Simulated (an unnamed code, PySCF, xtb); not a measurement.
Energy difference R1 → P1 + P2, each structure at its B3LYP-D3(BJ)/def2-TZVP stationary point, reached from a drawn start (curvature not checked).
R1, CF6Si (SMILES F[C]F.F[Si](F)(F)F) (charge 0, multiplicity 1):
```json
[
 {"atom": "Si", "x (Å)": "0.8117", "y (Å)": "0.8113", "z (Å)": "0.8121"},
 {"atom": "F", "x (Å)": "1.7204", "y (Å)": "1.7190", "z (Å)": "1.7187"},
 {"atom": "F", "x (Å)": "1.7510", "y (Å)": "-0.0770", "z (Å)": "-0.0756"},
 {"atom": "F", "x (Å)": "-0.0757", "y (Å)": "1.7511", "z (Å)": "-0.0754"},
 {"atom": "F", "x (Å)": "-0.0748", "y (Å)": "-0.0757", "z (Å)": "1.7535"},
 {"atom": "C", "x (Å)": "-1.0778", "y (Å)": "-1.0702", "z (Å)": "-1.0728"},
 {"atom": "F", "x (Å)": "-1.3067", "y (Å)": "-2.3416", "z (Å)": "-0.9318"},
 {"atom": "F", "x (Å)": "-1.7479", "y (Å)": "-0.7169", "z (Å)": "-2.1287"}
]
```
P1, SiF4 (SMILES F[Si](F)(F)F) (charge 0, multiplicity 1):
| atom | x (Å) | y (Å) | z (Å) |
|---|---|---|---|
| Si | 0.0000 | 0.0000 | 0.0000 |
| F | 0.9049 | 0.9049 | 0.9049 |
| F | 0.9049 | -0.9049 | -0.9049 |
| F | -0.9049 | 0.9049 | -0.9049 |
| F | -0.9049 | -0.9049 | 0.9049 |
P2: CF2 (SMILES F[C]F), charge 0, multiplicity 1.

| level | reaction energy (kcal/mol) | minus MP2/CBS(aug-cc-pV(T+d)Z, aug-cc-pV(Q+d)Z) + ΔCCSD(T)/aug-cc-pV(D+d)Z |
|---|---|---|
| GFN2-xTB | 1.26 | -1.23 |
| HF/aug-cc-pV(D+d)Z | 1.38 | -1.12 |
| SVWN5/def2-TZVPPD | 4.60 | 2.11 |
| PBE-D3(BJ)/def2-TZVPPD | 2.66 | 0.16 |
| BLYP/def2-TZVPPD | 0.18 | -2.31 |
| BLYP-D3(BJ)/def2-TZVPPD | 2.13 | -0.36 |
| revPBE-D4/def2-TZVPPD | 2.37 | -0.13 |
| r2SCAN/def2-TZVPPD | 2.48 | -0.02 |
| B3LYP-D4/def2-TZVPPD | 2.72 | 0.22 |
| PBE0/def2-TZVPPD | 1.80 | -0.70 |
| PBE0-D3(BJ)/def2-TZVPPD | 2.73 | 0.23 |
| PBE0-D4/def2-TZVPPD | 2.89 | 0.39 |
| BHLYP/def2-TZVPPD | 1.59 | -0.90 |
| BHLYP-D4/def2-TZVPPD | 3.07 | 0.57 |
| CAM-B3LYP/def2-TZVPPD | 1.75 | -0.75 |
| wB97M-V/def2-TZVPPD | 2.87 | 0.38 |
| B2PLYP-D3(BJ)/def2-TZVPPD | 2.43 | -0.07 |
| MP2/aug-cc-pV(T+d)Z | 2.80 | 0.30 |
| MP2/CBS(aug-cc-pV(T+d)Z, aug-cc-pV(Q+d)Z) | 2.33 | -0.17 |
| MP2/CBS(aug-cc-pV(T+d)Z, aug-cc-pV(Q+d)Z) + ΔCCSD(T)/aug-cc-pV(D+d)Z | 2.50 | 0.00 |

 The comparison column counts from a level with limits of its own.

P less R. No zero-point or thermal terms. One arrangement of each flexible species, with no search for the lowest. No counterpoise correction.

Correlated levels freeze the cores. CBS(a, b) extrapolates the correlation energy as X⁻³ and adds the Hartree–Fock energy of set b.

Run with the unnamed code with Gaussian orbitals; PySCF for the D3/D4 terms; xtb for the GFN methods. No computed number here is a measurement.
